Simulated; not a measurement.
Results of a calculation; reference values are marked as such.
Pa81+, 10 electrons, occupied as [Ne] (the NIST ground configuration).

Level of theory: Dirac Kohn-Sham, LDA (Slater exchange, Perdew-Wang correlation), spin-unpolarised, spherical densities, finite nucleus; Fermi nuclear charge, rms radius 5.6995 fm (a radial shooting solver on a logarithmic mesh with Libxc functionals).

Energy parts (hartree):
total: -17700.0307
kinetic: 22755.6318
electron-nucleus: -41354.2699
Hartree: 1068.7559
exchange-correlation: -170.1484

Orbitals (lengths in bohr, moments of r in powers of bohr; <r^-3> diverges for s and p1/2; r(90%) holds 90 % of the orbital's charge):
orbital,occ.,eigenvalue (hartree),r(90%),<r^4>,<1/r>,<r^-3>,small-component weight
1s1/2,2,-4445.587,0.0257,2.073e-07,120.1,-,1.24e-01
2s1/2,2,-1059.760,0.0895,0.00002647,30.76,-,2.99e-02
2p1/2,2,-1037.922,0.0774,0.00001498,30.68,-,3.00e-02
2p3/2,4,-900.2607,0.0900,0.00002714,22.87,35260,2.57e-02
3s1/2,0,-438.4134,0.202,0.0006995,12.32,-,1.21e-02
3p1/2,0,-431.0686,0.192,0.0005635,12.24,-,1.21e-02
3p3/2,0,-392.3494,0.211,0.0008270,10.04,10850,1.09e-02

The highest occupied level is 2p3/2 at -24497 eV. The electron density at the nucleus is 5.452e+06 e/bohr^3. The density falls to 0.001 e/bohr^3 at r = 0.26 bohr.

Timing: the run behind this took 0.04 s of wall time on one thread (processor not recorded).
